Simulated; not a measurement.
Reactions of H3NO3W (`[NH2][W](=[O])(=[O])[OH]`).

Isolated molecules relaxed with PBE0-D4/def2-TZVP; ΔE leaves out vibrations. CCSD(T)/CBS is the MP2 limit (def2-TZVPP, def2-QZVPP) plus CCSD(T) − MP2 in def2-TZVPP, frozen cores. This one scheme is used for every species. Elements past krypton have def2 core potentials. For W outer-core shells are correlated without core-valence functions, which leaves a few kJ/mol of doubt a bond. Scalar relativity is left out up to krypton. Each species was taken in one conformer, which may not be the lowest.

**Question.** Order these by ΔE at CCSD(T)/CBS, lowest first. (Best estimate.)
A. `[NH2][W](=[O])(=[O])[OH]` + H–F → `[NH2][W](=[O])(=[O])[F]` + H₂O
B. `[NH2][W](=[O])(=[O])[OH]` + `C[CH2][Zn][CH3]` → `[CH3][W](=[O])(=[O])[OH]` + `C[CH2][Zn][NH2]`
C. `[NH2][W](=[O])(=[O])[OH]` + NH₃ → `[NH2][W]([NH2])(=[O])=[O]` + H₂O
D. `[NH2][W](=[O])(=[O])[OH]` + HCl → `[NH2][W](=[O])(=[O])[Cl]` + H₂O
E. `[NH2][W](=[O])(=[O])[OH]` + `N[Si](N)(F)F` → `[O]=[W](=[O])([OH])[F]` + `N[Si](N)(N)F`
F. `[NH2][W](=[O])(=[O])[OH]` + CH₄ → `[CH3][W](=[O])(=[O])[OH]` + NH₃
G. `[NH2][W](=[O])(=[O])[OH]` + HCl → `[O]=[W](=[O])([OH])[Cl]` + NH₃
H. `[NH2][W](=[O])(=[O])[OH]` + CH₄ → `[CH3][W]([NH2])(=[O])=[O]` + H₂O

**Answer.** G (-12.3 kcal/mol), D (-8.8 kcal/mol), A (-6.3 kcal/mol), C (+6.2 kcal/mol), B (+9.1 kcal/mol), E (+13.1 kcal/mol), F (+18.9 kcal/mol), H (+23.7 kcal/mol).

Largest T1 diagnostic: 0.023, for `[CH3][W](=[O])(=[O])[OH]`.

Wall times of runs on species here (2 to 11 atoms): CCSD(T)/def2-QZVPP single point (5 runs), 0.75 to 10 s each on 2 threads; CCSD(T)/def2-TZVPP single point (15 runs), 0.25 s to 5 min each on 2 to 4 threads. They ran on various AMD EPYC, Arm Neoverse and Intel Xeon processors (where recorded). Some hosts were shared, so the times are rough. The program was a development build.
